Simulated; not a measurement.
Several starts with the same atoms were relaxed. [BeH2]+. Multiplicity 2 throughout.

Atoms are numbered as in this geometry, which each start damages in one way:

```xyz
3

Be     0.0000     0.0000     0.0000
H      0.5339    -0.7085     0.9226
H     -0.5339     0.7085    -0.9226
```
Charge +1, spin multiplicity 2.

Level of theory: Hartree-Fock/def2-TZVP, unrestricted as run.

```csv
,start,first stationary point,final structure,point group,ΔE (kcal/mol)
A,bond Be1-H3 stretched by 0.5 A,minimum,same bonds,C∞v,0.0
B,all coordinates scaled by 1.25,"saddle of order 3 (D∞h; mode on H; against the end: Be–H 1.49 against 1.31/1.80 Å, perhaps another electronic state)",same bonds,C∞v,0.0
C,all coordinates scaled by 0.88,minimum,same bonds,C∞v,0.0
D,bond Be1-H2 stretched by 0.9 A,minimum,same bonds,C∞v,0.0
E,"every atom displaced at random, sigma 0.10 A",minimum,same bonds,C∞v,0.0
F,"every atom displaced at random, sigma 0.20 A",minimum,same bonds,C∞v,0.0
```

A symmetric start tends to keep its symmetry and may stop on a saddle point; such points were followed down their imaginary modes. ΔE is the electronic energy of the final structure above the lowest one found. Bonds are judged by distance (1.2 times the sum of covalent radii, 1.32 for bridging hydrogen, 1.5 where pieces are held stiffly; atoms across a flat four-ring of two O, N, S or halogen bridges, and doubly bridged s-block atoms, are not joined). An optimiser finds the nearest stationary point, so a lower structure may exist.
